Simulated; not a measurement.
thionyl fluoride (F$_{2}$OS), singlet, geometry from GFN2-xTB.

The input:
Input:
```yaml
crystal:
  periodic: [false, false, false]
  atoms:
    - {symbol: O, position_ang: [1.36431422, -0.14953623, -0.37776966]}
    - {symbol: S, position_ang: [0.20253837, -0.00630885, 0.40783444]}
    - {symbol: F, position_ang: [-0.66691673, 1.26541662, -0.23549748]}
    - {symbol: F, position_ang: [-0.90587522, -1.12127979, -0.15374626]}
basis:
  gaussian:
    orbitals: cc-pVDZ
hamiltonian:
  xc: {name: B97M-V}
```

### Question
What does this run give for the total energy, number of basis functions?

### Answer

```yaml
total_energy: -672.8629 Eh
number_of_basis_functions: 60
```
